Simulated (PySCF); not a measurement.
Geometry (Å), X unknown:
| atom | x | y | z |
| --- | --- | --- | --- |
| X1 | 0.85 | -0.02 | 0.61 |
| C2 | 0.24 | -0.06 | 2.67 |
| H3 | -0.85 | 0.09 | 2.72 |
| H4 | 0.74 | 0.74 | 3.24 |
| H5 | 0.49 | -1.03 | 3.12 |
| C6 | 2.60 | -0.05 | -0.62 |
| H7 | 2.30 | -0.16 | -1.67 |
| H8 | 3.26 | -0.89 | -0.35 |
| H9 | 3.16 | 0.89 | -0.51 |
| O10 | -0.44 | 1.51 | -0.32 |
| C11 | -1.45 | 1.30 | -1.04 |
| C12 | -2.00 | 0.07 | -1.43 |
| C13 | -1.51 | -1.19 | -1.07 |
| O14 | -0.52 | -1.47 | -0.35 |
| H15 | -1.96 | 2.21 | -1.42 |
| H16 | -2.88 | 0.10 | -2.07 |
| H17 | -2.07 | -2.06 | -1.47 |

Total charge 0, multiplicity 1, PBE0-D3(BJ)/def2-SVP geometry.

GIAO shieldings of the other atoms, PBE0, x2c-TZVPall-2c with free s on X and pcSseg-1 elsewhere, two-component X2C with screened spin–orbit coupling, gas phase (PySCF).

| atoms | spin-free (ppm) | with spin–orbit (ppm) |
| --- | --- | --- |
| O10/O14 | -21.5 | -19.8 |
| C2/C6 | 193.9 | 188.9 |
| C11/C13 | -4.8 | -3.7 |
| C12 | 78.1 | 77.2 |
| H3/H4/H5/H7/H8/H9 | 31.26 | 31.21 |
| H15/H17 | 23.12 | 23.11 |
| H16 | 26.20 | 26.19 |

The difference holds spin–orbit coupling.

What is X, and roughly what is its own shielding with spin–orbit coupling?

Answers

X is indium (In); σ = 3725 ppm at X1. The compound is `[CH3][In]1([CH3])[O]C=CC=[O]->1`, C5H9InO2.

Timing: of two timed runs behind this (inputs of 17 atoms), the shorter took 1.8 min of wall time and the longer 5.1 min, on one thread of Arm Neoverse V1. The hosts were shared, so the times are rough.
